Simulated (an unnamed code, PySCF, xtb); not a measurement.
Gas-phase reaction 2 R1 → P1, each structure at its B3LYP-D3(BJ)/def2-SVP stationary point, reached from a drawn start (curvature not checked).
R1: C8H10 (SMILES CCc1ccccc1), charge 0, multiplicity 1.
P1, C16H20 (SMILES CCc1ccccc1.CCc1ccccc1) (charge 0, multiplicity 1):
| atom | x (Å) | y (Å) | z (Å) |
|---|---|---|---|
| C | 3.4760 | 0.6258 | -2.5256 |
| C | 2.5170 | 0.1395 | -1.4306 |
| C | 1.0705 | 0.4301 | -1.7552 |
| C | 0.2885 | -0.4993 | -2.4575 |
| C | -1.0355 | -0.2125 | -2.8004 |
| C | -1.6024 | 1.0142 | -2.4436 |
| C | -0.8356 | 1.9489 | -1.7421 |
| C | 0.4882 | 1.6581 | -1.4048 |
| H | 3.3834 | 1.7134 | -2.6747 |
| H | 4.5235 | 0.4047 | -2.2654 |
| H | 3.2525 | 0.1403 | -3.4887 |
| H | 2.6486 | -0.9453 | -1.2836 |
| H | 2.7794 | 0.6181 | -0.4734 |
| H | 0.7229 | -1.4644 | -2.7331 |
| H | -1.6294 | -0.9538 | -3.3405 |
| H | -2.6395 | 1.2379 | -2.7042 |
| H | -1.2732 | 2.9063 | -1.4491 |
| H | 1.0808 | 2.3932 | -0.8530 |
| C | 1.4017 | 0.3427 | 2.1840 |
| C | 0.7501 | -1.0077 | 1.8585 |
| C | -0.7546 | -0.9682 | 1.9923 |
| C | -1.5566 | -0.5970 | 0.9030 |
| C | -2.9438 | -0.5047 | 1.0334 |
| C | -3.5553 | -0.7830 | 2.2591 |
| C | -2.7672 | -1.1552 | 3.3522 |
| C | -1.3793 | -1.2454 | 3.2174 |
| H | 1.1657 | 0.6561 | 3.2134 |
| H | 2.4982 | 0.2930 | 2.0852 |
| H | 1.0298 | 1.1254 | 1.5050 |
| H | 1.0169 | -1.3009 | 0.8303 |
| H | 1.1606 | -1.7835 | 2.5263 |
| H | -1.0885 | -0.3800 | -0.0571 |
| H | -3.5470 | -0.2150 | 0.1692 |
| H | -4.6411 | -0.7136 | 2.3625 |
| H | -3.2358 | -1.3791 | 4.3140 |
| H | -0.7690 | -1.5389 | 4.0767 |

P less R. No zero-point or thermal terms. One arrangement of each flexible species, with no search for the lowest. No counterpoise correction.

Codes used: unnamed code (Gaussian basis) for Hartree–Fock, density functionals and correlated methods; PySCF for the D3/D4 terms; xtb for the GFN methods. No computed number here is a measurement.

**Question.** What reaction energy does PBE-D4/def2-TZVPP give?

**Answer.** -201 meV

**Question.** Estimate the reaction energy that GFN2-xTB returns for this input.

**Answer.** -169 meV

**Question.** What reaction energy does PBE-D3(BJ)/def2-TZVPP give?

**Answer.** -204 meV

The unnamed code is a program for electronic structure.
